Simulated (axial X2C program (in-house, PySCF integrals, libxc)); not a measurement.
## Excited states of DbSe⁺ by EOM-EE-CCSD

Computed with an in-house all-electron X2C program for linear molecules (integrals from PySCF): two-component X2C with atomic mean-field Coulomb and Gaunt terms, Gaussian nuclei, basis Db dyall-acv3z, Se dyall-acv3z with contracted cores.

R = 2.271 Å (near the PBE0 minimum at charge 1 of the determinant lowest at the starting distance; the state shown can have its own minimum elsewhere).

Hartree–Fock spinors of DbSe⁺ (one of each Kramers pair; a window near the gap, which can cut inner shells):

```
  ω  occupied  ε (eV)                     character
1/2       yes  -29.10  64% Se s, 13% Db d, 10% Db p
1/2       yes  -17.13  62% Se p, 17% Db s, 10% Db d
1/2       yes  -15.70   48% Se p, 32% Db d, 5% Db p
3/2       yes  -15.16   55% Se p, 32% Db d, 5% Db f
1/2       yes  -14.71  36% Db s, 35% Db d, 18% Se p
1/2        no   -5.75   47% Db p, 38% Db d, 9% Se p
3/2        no   -5.52    88% Db d, 4% Se p, 3% Db p
5/2        no   -4.88             95% Db d, 3% Se d
3/2        no   -4.67  55% Db d, 27% Db p, 11% Se p
1/2        no   -4.57  42% Db d, 37% Db p, 10% Se p
1/2        no   -3.08  35% Db p, 20% Db d, 17% Se d
```

Vertical excitation energies from the closed-shell determinant state of DbSe⁺:

```csv
Ω,excitation (eV),cm⁻¹,hole of the leading pair,particle of the leading pair,weight of the pair (for Ω = 0 its time-reversed partner can hold as much again),singles weight
1,0.501,4039,"40% Db sσ, 39% Db dσ, 9% Se pσ",95% Db dδ,0.97,0.97
2,0.780,6289,"39% Db dσ, 38% Db sσ, 9% Se pσ",94% Db dδ,0.72,0.97
3,1.312,10579,"40% Db sσ, 38% Db dσ, 8% Se pσ",97% Db dδ,0.97,0.97
```

This point took 90 s on 1 thread of Arm Neoverse V2, with other jobs on the host.

Reference electrons by ω block (each with its −ω partner): 1/2: 39, 3/2: 20, 5/2: 8, 7/2: 2. 18 electrons of DbSe⁺ correlated (inner shells frozen), 84 natural virtual spinors (a truncated set); levels can be off by some tenths of an eV. Roots sought by Ω: (0: 5, 1: 4, 2: 3, 3: 1); rows need 60 % singles weight and stop where some Ω has no more roots. Missing are any skipped roots, higher Ω and states of a further excitation; these come out far too high here and may in truth be low or lowest. T1 of the reference 0.031 (Lee–Taylor). Number of frozen shells: Db 5 s, 4 p, 3 d, 2 f; Se 3 s, 2 p, 1 d. Large amplitudes in the reference (orbital relaxation or multireference character) lower the reliability.
